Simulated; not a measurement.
PBE against PBE0 for [SiBr2]+. Each level is taken at its own relaxed geometries (where no basis is named, def2-TZVP; DFT functionals carry a dispersion term only where D3 is named).

The structure compared is the lowest at PBE0 among those that both levels reach and that pass the checks made (modes over 15 cm⁻¹, clear bonding, no singlet with degenerate open orbitals and, where defined, T1 under 0.022 for singlets or 0.03 for open shells and <S²> within 0.1 of the pure value). Its geometry at PBE0:

```xyz
3

Si     0.0044    -0.0069     0.6734
Br     1.0209    -1.5648    -0.3596
Br    -1.0253     1.5719    -0.3138
```
Charge +1, spin multiplicity 2.

```tsv
quantity	PBE	r2SCAN	B3LYP (VWN5)	PBE0
mean Br–Si bond of the doublet (Å)	[?]	2.130	2.148	2.128
highest mode of the doublet (cm⁻¹)	[?]	574	543	575
harmonic zero-point energy of the doublet (kcal/mol)	[?]	1.56	1.48	1.56
```

**Question.** Estimate the withheld PBE values from the levels shown.

**Answer.** 
- mean Br–Si bond of the doublet (Å), PBE: 2.152
- highest mode of the doublet (cm⁻¹), PBE: 544
- harmonic zero-point energy of the doublet (kcal/mol), PBE: 1.47

PBE − PBE0: mean Br–Si bond of the doublet (Å) +0.024; highest mode of the doublet (cm⁻¹) -31; harmonic zero-point energy of the doublet (kcal/mol) -0.09.

Open shells are unrestricted. Only some starts were tried; other isomers or loose complexes may lie lower. Multiplicity 4 is left out (borderline bonding at PBE0). Modes are matched by rank, not by symmetry. The multiplicity alone is fixed; the levels may sit in different spatial states. 

PBE0 is itself an approximate functional, so these are differences between two approximations. Differences are taken before rounding.
Like structures have the same bonds, angles within 12° and torsions within 30°; open shells and d-metal species must also agree within 0.045 Å and 12 % in the top mode, and such a diatomic may not be both longer by over 0.015 Å and stiffer by over 3 % at one level, to screen out the grossest mismatches of electronic state.
Bonds are judged by distance (1.2 times the sum of covalent radii, 1.32 for bridging hydrogen, 1.5 where pieces are held stiffly; atoms across a flat four-ring of two O, N, S or halogen bridges, and doubly bridged s-block atoms, are not joined).
